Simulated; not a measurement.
Reaction (cleavage of the Si–B bond): `[F][Zn][BH][SiH3]` + `OCS` → `[SiH3]OCS` + `[BH2][Zn][F]`

Gas-phase electronic energies from the program, PBE0-D4/def2-TZVP geometries. CCSD(T)/CBS adds triple-zeta CCSD(T) − MP2 to the extrapolated MP2 energy (def2 sets, frozen cores). Functionals use def2-TZVPP. B3LYP here is the variant with VWN-RPA as its local correlation; programs differ in this. HSE06 is defined as in plane-wave codes. Scalar relativity is left out up to krypton. One conformer a species, not always the lowest.

```tsv
level	ΔE (kJ/mol)	difference from CCSD(T)/CBS
LDA (SPW92)	-73.8	21.6
PBE-D4	-74.7	20.7
revPBE-D4	-77.1	18.3
r2SCAN-D4	-90.1	5.3
PBE0-D4	-81.3	14.1
B3LYP-D4	-98.3	-2.9
r2SCANh-D4	-91.3	4.1
r2SCAN0-D4	-92.9	2.5
HSE06-D4	-81.0	14.4
BHLYP-D4	-106.4	-11.0
CAM-B3LYP-D4	-103.5	-8.1
ωB97X-V	-95.8	-0.4
ωB97M-V	-98.7	-3.3
B2PLYP	-101.4	-6.0
PBE-QIDH	-92.7	2.7
PBE	-73.5	21.9
revPBE	-72.7	22.7
BLYP	-91.9	3.5
r2SCAN	-89.6	5.8
PBE0	-80.2	15.2
B3LYP	-96.6	-1.2
r2SCANh	-90.8	4.6
r2SCAN0	-92.4	3.0
HSE06	-80.0	15.4
BHLYP	-106.0	-10.6
CAM-B3LYP	-102.5	-7.1
LC-ωPBE	-88.4	7.0
RPA@PBE/def2-TZVPP	-98.4	-3.0
HF/def2-SVP	-103.2	-7.8
CCSD(T)/def2-SVP	-86.7	8.7
HF/def2-TZVPP	-117.1	-21.7
SCS-MP2/def2-TZVPP	-108.3	-12.9
CCSD/def2-TZVPP	-98.3	-2.9
CCSD(T)/def2-TZVPP	-96.0	-0.6
HF/def2-QZVPP	-118.9	-23.5
MP2/def2-QZVPP	-105.2	-9.8
SCS-MP2/def2-QZVPP	-108.3	-12.9
HF/CBS(def2)	-119.1	-23.7
MP2/CBS(def2)	-104.4	-9.0
CCSD/CBS(def2)	-97.7	-2.3
CCSD(T)/CBS	-95.4	0
```

Largest T1 diagnostic among the species: 0.016.

From PBE to PBE0 (25 % exact exchange), in def2-TZVPP and without D4, ΔE moves by −6.7 kJ/mol. At CCSD(T), def2-SVP lies +8.7 kJ/mol from the extrapolated value and def2-TZVPP −0.6 kJ/mol.

Wall-clock times of runs on species here (5 to 10 atoms): revPBE-D4/def2-TZVPP single point (4 runs), 0.95 to 3 s each; LC-wPBE/def2-TZVPP single point (4 runs), 1.2 to 3.6 s each; B3LYP-D4/def2-TZVPP single point (4 runs), 1.6 to 7 s each; r2SCAN0-D4/def2-TZVPP single point (4 runs), 1.9 to 7.5 s each; PBE0-D4/def2-TZVP relaxation (4 runs), 10 to 39 s each; PBE0-D4/def2-TZVP vibrational analysis (4 runs), 35 s to 2.4 min each. They ran on 2 to 4 threads of various Arm Neoverse and Intel Xeon processors. The hosts were shared, and the program was a development build.
